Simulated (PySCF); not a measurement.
Isomers of C8H11 (doublet state). Computed with PySCF, PBE0-D3(BJ)/def2-SVP geometry optimisation, gas phase. Energies are electronic, without zero-point or thermal terms, for one conformer each. No frequencies were run at this level. Point groups hold within 0.08 Å. The open-shell SCF solutions weren't tested for stability.

**Question.** Rank from lowest to highest electronic energy at this level (kcal/mol).
A. `[CH3:1][CH2:2][C:3]1=[CH:4][CH:5][CH:6]=[CH:7][CH2:8]1` (doublet state) with C1–C2–C3–C4 114°
B. `CC1=C[C@@H]2C[CH][C@H]1C2` [radical]
C. `[CH3:1][CH2:2][C:3]1=[CH:4][CH2:5][C:6]=[CH:7][CH2:8]1` (doublet state) with C1–C2–C3–C4 -112°
D. `[CH3:1][CH2:2][C:3]1=[C:4][CH2:5][CH:6]=[CH:7][CH2:8]1` (doublet state) with C1–C2–C3–C4 -3°
E. `[CH3:1][CH:2][C:3]1=[CH:4][CH2:5][CH:6]=[CH:7][CH2:8]1` (doublet state) with C1–C2–C3–C4 179°

**Answer.** A (0.0), E (11.6), B (20.3), D (36.6), C (37.5).

Neighbours under 5.0 kcal/mol apart (CCC1=[C]CC=CC1 and CCC1=CC[C]=CC1) can change places with a better method, another conformer or zero-point energy.

```csv
SMILES,E (Eh),E rel (kcal/mol),dipole (D),point group,"A, B, C (MHz)",⟨S²⟩
CCC1=C[CH]C=CC1,-310.84263,0.0,0.77,C1,"4346, 1429, 1161",0.804
C[CH]C1=CCC=CC1,-310.82410,11.6,0.22,near Cs,"4454, 1432, 1105",0.789
CC1=C[C@@H]2C[CH][C@H]1C2,-310.81025,20.3,0.41,C1,"3692, 1998, 1868",0.756
CCC1=[C]CC=CC1,-310.78437,36.6,0.74,near Cs,"4349, 1424, 1102",0.764
CCC1=CC[C]=CC1,-310.78291,37.5,1.19,C1,"4096, 1461, 1174",0.765
```

Cost: 5 timed runs behind this (PBE0-D3(BJ)/def2-SVP geometry optimisation; inputs of 19 atoms) needed 79 s to 5.9 min of wall time each (median 3 min), on one thread (processor not recorded).
